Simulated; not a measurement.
Results at the PBE0-D4/def2-TZVP geometry: HOMO energy (PBE/def2-TZVPP) -5.13 eV; size of the dipole moment (ωB97M-V/def2-TZVPP) 1.06 D; HOMO–LUMO gap (B3LYP/def2-TZVPP) 5.17 eV.

Which molecule gave them?
A. `COC(=O)C1CC1`
B. `C1=C[C@H]2C=C[C@@H]1C2`
C. `C1=CC2(C=C1)CC2`
D. `[S+]#[Ge-]`

C. The others give `COC(=O)C1CC1`: -6.12, 2.23, 7.61; `C1=C[C@H]2C=C[C@@H]1C2`: -5.40, 0.05, 5.73; `[S+]#[Ge-]`: -6.79, 2.36, 5.15.

B3LYP here is the variant with VWN-RPA as its local correlation; programs differ in this.

Wall-clock times of runs on species here: PBE0-D4/def2-TZVP vibrational analysis (4 runs), 13 s to 4.7 min each. They ran on 2 threads of AMD EPYC 7R13, plus one NVIDIA H100 GPU for 3 of the runs. Shared hosts and GPUs; development build.
